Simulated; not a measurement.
```yaml
crystal:
  periodic: [false, false, false]
  atoms:
    - {symbol: C, position_ang: [-2.267130, 0.253732, 1.234505]}
    - {symbol: C, position_ang: [-1.201218, 0.974223, 0.882962]}
    - {symbol: Zn, position_ang: [0.308844, 0.246094, -0.091930]}
    - {symbol: Si, position_ang: [2.137664, -0.680738, -1.284724]}
    - {symbol: H, position_ang: [-3.106481, 0.680340, 1.782394]}
    - {symbol: H, position_ang: [-2.365643, -0.803249, 0.996956]}
    - {symbol: H, position_ang: [-1.215722, 2.024784, 1.176539]}
    - {symbol: H, position_ang: [1.770409, -1.039668, -2.685420]}
    - {symbol: H, position_ang: [3.285745, 0.268502, -1.369920]}
    - {symbol: H, position_ang: [2.653530, -1.924019, -0.641361]}
basis:
  gaussian: {orbitals: ANO-RCC-VTZP}
hamiltonian: {xc: {name: PBE-QIDH}}
multiplicity: 3
output: {forces: true}
```

```sh
$ dft run in.yaml --threads 4 --pin off --events-out ev --progress --plain --max-ram 10444MiB
```

Output, abridged:

```
Error: YAML parse error: error: line 17 column 1: unknown field `multiplicity`, expected one of crystal, accuracy, basis, kpoints, hamiltonian, magnetization, projection, total_charge, correlation, batch, efield, external_charges, scf, relax, neb, saddle, md, ramp, phonons, dielectric, real_time, elastic, magnetic_configurations, gw, evaluate, workflow, output, checkpoint, execution
15 |   gaussian: {orbitals: ANO-RCC-VTZP}
16 | hamiltonian: {xc: {name: PBE-QIDH}}
17 | multiplicity: 3
18 | output: {forces: true}
```

**Question.** What is wrong with this run?

**Answer.** The input holds a key that doesn't belong there. The program refused the input.
